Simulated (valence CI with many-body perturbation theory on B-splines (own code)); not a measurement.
**Questions on Rf²³⁺**

Method: relativistic CI+MBPT: three valence electrons over a frozen Dirac-Fock core [Xe] 4f14 5d10, a basis of 8 s, 8 p, 9 d, 9 f, 6 g, 3 h, 2 i functions for each j, with the one-electron correlation potential Σ1 (screened to all orders), the two-electron term Σ2, the three-electron term Σ3, Breit, model QED; selected single and double excitations, second order for the rest (own B-spline code, finite nucleus).

No measured levels were compared; by estimate terms of the open shell hold to a few per cent of their energy, and close levels can change places; configurations with another count of f electrons can be misplaced by thousands of cm⁻¹. Core correlation moves these levels by up to 13000 cm⁻¹, and in measured spectra 5 to 20 % of such shifts remained as error; rates that hang on mixing are uncertain with them. The start configuration was taken from a lighter ion of the sequence.

Levels are named by their leading jj configuration (3d3/2^4 stands for four electrons in 3d with j = 3/2), which in mixed levels can hold well under half, so a name can repeat and another be missing.

Rates and lifetimes use the calculated energies. Strong lines usually hold to 10 to 20 %, long lifetimes can be off by a factor of two.

(1) What is the ground level?

(2) Where does the other parity begin?

(3) Name the longest-lived excited levels whose lifetime is computed, and their main decay.

(4) How well does LS coupling describe the low levels?

(5) What is the ionisation energy?

Answers

(1) (5f5/2 6s^2) J=5/2, composition 99 % 5f6s² ²F°, g = 0.855.

(2) At (5f5/2^2 6s) J=7/2, 57110 cm⁻¹.

(3) (5f5/2^2 6s) J=1/2 at 107610 cm⁻¹ lives 245 ms, mostly by M1 to (5f5/2^2 6s) J=3/2; (5f5/2 5f7/2 6s) J=11/2 at 126570 cm⁻¹ lives 9.43 ms, mostly by M1 to (5f5/2 5f7/2 6s) J=9/2; (5f5/2 5f7/2 6s) J=13/2 at 116010 cm⁻¹ lives 5.39 ms, mostly by M1 to (5f5/2 5f7/2 6s) J=11/2.

(4) Among the lowest 20 levels the leading LS term, summed over configurations, holds 65 % on average. For single configurations the figures are 65 % in LS and 93 % in jj coupling. Terms mix most in the J = 3/2 level at 133050 cm⁻¹, where the leading one holds 33 %.

(5) 537.22 eV.

Time and hardware: the calculation behind this took 4 min of wall time on one thread of Intel Xeon Platinum 8259CL (Skylake/Cascade Lake). The host was shared, so the time is rough.
